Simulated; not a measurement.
Values are calculated unless marked as measured or tabulated.
Ir75+, configuration [He].

Code: a radial shooting solver on a logarithmic mesh with Libxc functionals. Model: Dirac Kohn-Sham, exchange-only PBE, spin-unpolarised, spherical densities, finite nucleus; Fermi nuclear charge, rms radius 5.4032 fm.

Energy parts (eV):
part                  energy
total             -175008.32
kinetic            211033.13
electron-nucleus  -387541.90
Hartree              2984.33
exchange            -1483.87

Orbitals (lengths in bohr, moments of r in powers of bohr; <r^-3> diverges for s and p1/2):
\begin{tabular}{lrrr}
orbital & occ. & eigenvalue (eV) & <r^-3> \\ \hline
1s1/2 & 2 & -86212.25 & - \\
\end{tabular}

The highest occupied level is 1s1/2 at -86212 eV. The electron density at the nucleus is 1.524e+06 e/bohr^3. The density falls to 0.001 e/bohr^3 at r = 0.12 bohr.

Time and hardware: the run behind this needed 0.02 s (wall time) on one thread (processor not recorded).
